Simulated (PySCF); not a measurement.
## 17O chemical shifts

Calculated, not measured (PySCF 2.14.0 with density-fitted response routines): shielding tensors at PBE0/pcSseg-1 (GIAO), coordinates at the GFN2-xTB level. Isolated molecule, fast rotation and ring inversion assumed for equivalent nuclei, non-relativistic Hamiltonian, a single conformation.

Shieldings were converted by a linear fit to measured shifts: 17O (scatter 10.7 ppm rms, 12.2 ppm with the 3 outliers that the fit left out vs liquid water, solution or neat liquid). Occasional misses reach two or three times the rms, and more in compound classes unlike the fitted ones.

Problem. Give the 17O shifts of `CO[C@@H]1S[Si@H](SC)[C@@H]1C`, `O=C(C(F)(F)F)[C@@]1(F)CO1`, `C[C@@H](C#N)O[SiH2]C[SiH3]`.

Solution. 
```
                                                          compound             environment  δ (ppm)
                                      CO[C@@H]1S[Si@H](SC)[C@@H]1C            ether oxygen     24.5
[O:1]=[C:2]([C:3]([F:4])([F:5])[F:6])[C@@:7]1([F:8])[CH2:9][O:10]1       O1: ketone oxygen    575.3
[O:1]=[C:2]([C:3]([F:4])([F:5])[F:6])[C@@:7]1([F:8])[CH2:9][O:10]1       O10: ether oxygen     52.8
                                        C[C@@H](C#N)O[SiH2]C[SiH3]  oxygen bonded to C, Si      3.3
```

Problem. Match the shifts 370.6, 120.2, 73.8, 32.3 ppm to `C=CC1=C[P@@](C)(=O)CC1`, `CC(=O)N(C)[SiH3]`, `C=CC1=C(C(C)C)[P@@H]1=O`, `C=C/C(OC)=P\C1CC1`.

Solution. 370.6: CC(=O)N(C)[SiH3] (amide-type carbonyl oxygen); 120.2: C=C/C(OC)=P\C1CC1 (ether oxygen); 73.8: C=CC1=C[P@@](C)(=O)CC1 (P=O oxygen); 32.3: C=CC1=C(C(C)C)[P@@H]1=O (P=O oxygen).

Timing: 7 timed runs behind this (PBE0/pcSseg-1 NMR shielding; inputs of 12 to 21 atoms) took 26 to 56 s of wall time each (median 34 s), on one thread of various AMD EPYC, Arm Neoverse and Intel Xeon processors (where recorded). Some hosts were shared with other jobs.
